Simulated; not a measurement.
Reactions of `BC(C)C=O`.

Calculated with an electronic-structure code (gas phase, PBE0-D4/def2-TZVP geometries, no zero-point term in ΔE). CBS: MP2 limit from def2 TZ/QZ plus the TZ coupled-cluster correction, frozen cores. This one scheme is used for every species. Functionals use def2-TZVPP. Elements past krypton have def2 core potentials. For I, Y outer-core shells are correlated without core-valence functions, which leaves a few kJ/mol of doubt a bond. Each species was taken in one conformer, which may not be the lowest. Close contacts that the SMILES don't draw, and that count in the energies: I···B 2.47 Å in `BC(Cl)I`.

```csv
reaction,CCSD(T)/CBS(def2) (kcal/mol)
`BC(C)C=O` + `[SiH3]N[SiH3]` → `BN([SiH3])[SiH3]` + `CCC=O`,-29.8
`BC(C)C=O` + `[NH2][Y]([NH2])[OH]` → `C[O][Y]([NH2])[NH2]` + `BCC=O`,?
`BC(C)C=O` → `BCC(C)=O`,-8.3
`BC(C)C=O` + `ClCI` → `BC(Cl)I` + `CCC=O`,-8.7
`BC(C)C=O` → `B/C=C/CO`,6.9
```

Q: Fill in the missing values. (An estimate is asked.)

A: the program gave: `BC(C)C=O` + `[NH2][Y]([NH2])[OH]` → `C[O][Y]([NH2])[NH2]` + `BCC=O`: +11.8 kcal/mol.

Largest T1 diagnostic: 0.014, for `BCC=O`.

Wall-clock times of runs on species here (5 to 12 atoms): PBE0-D4/def2-TZVPP single point (11 runs), 1.1 to 8.5 s each; PBE0-D4/def2-TZVP vibrational analysis (11 runs), 19 s to 7 min each. They ran on 2 to 4 threads of various AMD EPYC and Arm Neoverse processors (where recorded). Some hosts were shared, and the program was a development build.
